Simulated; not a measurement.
Dispersion coefficients C6 (hartree bohr^6) between ground-configuration atoms and ions, from the Casimir-Polder integral (3/pi) of alpha_A(iw) alpha_B(iw). Method: non-relativistic Kohn-Sham, LDA (Slater exchange, Perdew-Wang correlation), spin-polarised, spherical densities, point nucleus; open shells are filled with parallel spins first (spin-orbit coupling, left out, can overturn this in heavy ions); computed with a radial shooting solver on a logarithmic mesh with Libxc functionals. Response by self-consistent Sternheimer equations with the Hartree and adiabatic LDA kernel. For heavy and open-shell atoms this level of theory can miss by tens of per cent.

C6       K+     Rf     N+     Re     Cd     As     Cr    Mg3+
K+    24.69
Rf    175.1   2249
N+    14.33  110.1  8.416
Re    128.9   1502  80.11   1020
Cd    92.55   1018  57.07  698.4  481.0
As    75.17  747.3  45.94  523.2  364.2  283.1
Cr    90.15   1123  56.52  754.2  513.0  379.3  561.7
Mg3+  2.432  13.58  1.349  10.28  7.600  6.148  6.996  0.3375

Static polarisabilities (bohr^3): K+ ([Ar]) 5.744, Rf ([Rn] 5f14 6d2 7s2) 144.1, N+ ([He] 2s2 2p2) 3.890, Re ([Xe] 4f14 5d5 6s2) 84.76, Cd ([Kr] 4d10 5s2) 52.80, As ([Ar] 3d10 4s2 4p3) 33.19, Cr ([Ar] 3d5 4s1) 68.31, Mg3+ ([He] 2s2 2p5) 0.3634. The combination rule 2 Ca Cb / ((alpha_b/alpha_a) Ca + (alpha_a/alpha_b) Cb) gives 52.59 for N+-Cr, against 56.52 from the integral.

Cost: 8 timed runs behind this took 0.24 to 2.8 s of wall time each (median 0.79 s), on one thread (processor not recorded).
